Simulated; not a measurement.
The input (input.yaml):

```yaml
crystal:
  periodic: [false, false, false]
  atoms:
    - { symbol: Ga, position_ang: [0.0, 0.0, 0.0] }
    - { symbol: O, position_ang: [0.0, 0.0, 2.14] }
    - { symbol: H, position_ang: [-0.9095, -0.2814, 2.4771] }
    - { symbol: O, position_ang: [1.5501, 0.0, -0.895] }
    - { symbol: H, position_ang: [1.85, -0.9519, -1.0499] }
    - { symbol: O, position_ang: [-1.5501, 0.0, -0.895] }
    - { symbol: H, position_ang: [-2.0598, -0.8467, -0.6865] }
    - { symbol: O, position_ang: [0.0937, 1.9812, 0.659] }
    - { symbol: Si, position_ang: [0.6912, 2.4735, 2.15] }
    - { symbol: H, position_ang: [1.0861, 1.3026, 2.9275] }
    - { symbol: H, position_ang: [1.8511, 3.3371, 1.9491] }
    - { symbol: H, position_ang: [-0.3435, 3.2093, 2.8709] }
    - { symbol: H, position_ang: [0.0591, 1.2505, 1.7667] }
basis:
  gaussian: { orbitals: def2-SVP }
hamiltonian:
  xc: hf
relax:
  f_tol: 0.15
  max_steps: 25
  restrain:
    - { distance: [0, 7], at: 2.99, k: 30.0 }
    - { distance: [12, 1], at: 2.21, k: 30.0 }
    - { distance: [0, 1], at: 1.79, k: 30.0 }
    - { distance: [12, 7], at: 1.01, k: 30.0 }
```

Command:

```bash
$ dft run input.yaml --threads 4 --pin off --max-ram 5120MiB --backend cpu --events-out ev --progress --plain --runs-dir out
```

Hardware: 4 threads of Intel(R) Xeon(R) Platinum 8259CL CPU @ 2.50GHz (Skylake/Cascade Lake), on a shared host.

Task: Roughly how long does this run take, and how much memory?

Result: 54 s, with a peak of 0.4 GiB, for 16 ionic steps.
